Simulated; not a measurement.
Reaction (substitution at a C–C bond): `C=C(C=S)CF` + `BO` → `BOCF` + `C=CC=S`

Isolated molecules relaxed with PBE0-D4/def2-TZVP; ΔE leaves out vibrations. CCSD(T)/CBS adds triple-zeta CCSD(T) − MP2 to the extrapolated MP2 energy (def2 sets, frozen cores). This one scheme is used for every species. Each species was taken in one conformer, which may not be the lowest.

```json
{"species": "`C=C(C=S)CF`", "CCSD(T)/CBS(def2) energy (Eh)": "-652.73723"}
{"species": "`BO`", "CCSD(T)/CBS(def2) energy (Eh)": "-101.80414"}
{"species": "`BOCF`", "CCSD(T)/CBS(def2) energy (Eh)": "-240.23545"}
{"species": "`C=CC=S`", "CCSD(T)/CBS(def2) energy (Eh)": "-514.29239"}
```

(1) Work out ΔE.

Largest T1 diagnostic among the species: 0.016.

Results:

(1) ΔE = (-240.23545) + (-514.29239) − (-652.73723) − (-101.80414) = 0.01353 Eh = +35.5 kJ/mol.

In def2-TZVPP, CCSD(T) changes the Hartree–Fock value by +17.1 kJ/mol (the triples alone add +1.9 kJ/mol) and MP2 changes it by +23.6 kJ/mol. The D4 term adds +6.4 kJ/mol with B3LYP and +3.5 kJ/mol with PBE0; it sums over pairs of atoms, weighted by their polarisabilities, and B3LYP, whose exchange is more repulsive, gets the larger term.

B3LYP here is the variant with VWN-RPA as its local correlation; programs differ in this.

Wall-clock times of runs on species here (5 to 11 atoms): PBE0-D4/def2-TZVPP single point (4 runs), 0.65 to 3.4 s each on 2 to 4 threads; PBE0-D4/def2-TZVP vibrational analysis (3 runs), 13 to 96 s each on 2 threads. The processor was Arm Neoverse V1 (where recorded). Some hosts were shared, and the program was a development build.
